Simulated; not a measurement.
Q: All-electron atom: U86+ in [He] 2s2 2p2. All-electron calculation, scalar-relativistic Kohn-Sham, LB94 model potential, spin-polarised, spherical densities, finite nucleus; open shells are filled with parallel spins first (spin-orbit coupling, left out, can overturn this in heavy ions); Fermi nuclear charge, rms radius 5.8571 fm. Program: a radial shooting solver on a logarithmic mesh with Libxc functionals. Some entries of the table are withheld. Estimate them.

| orbital | occ. | eigenvalue (eV) | r(max) (bohr) | <r> (bohr) |
|---|---|---|---|---|
| 1s down | 1 | -127393.2 | (1) | (2) |
| 1s up | 1 | -127376.9 | (3) | (4) |
| 2s up | 1 | -31641.47 | 0.04746 | 0.05573 |
| 2s down | 1 | -31552.21 | 0.04747 | 0.05577 |
| 2p up | 2 | (5) | 0.04016 | 0.05136 |
| 2p down | 0 | (6) | 0.04013 | 0.05138 |

A: 
(1) 1s down r(max) (bohr): 0.008116
(2) 1s down <r> (bohr): 0.01360
(3) 1s up r(max) (bohr): 0.008116
(4) 1s up <r> (bohr): 0.01361
(5) 2p up eigenvalue (eV): -28097.92
(6) 2p down eigenvalue (eV): -28013.69

Cost: the calculation behind this took 0.08 s of wall time on one thread (processor not recorded).
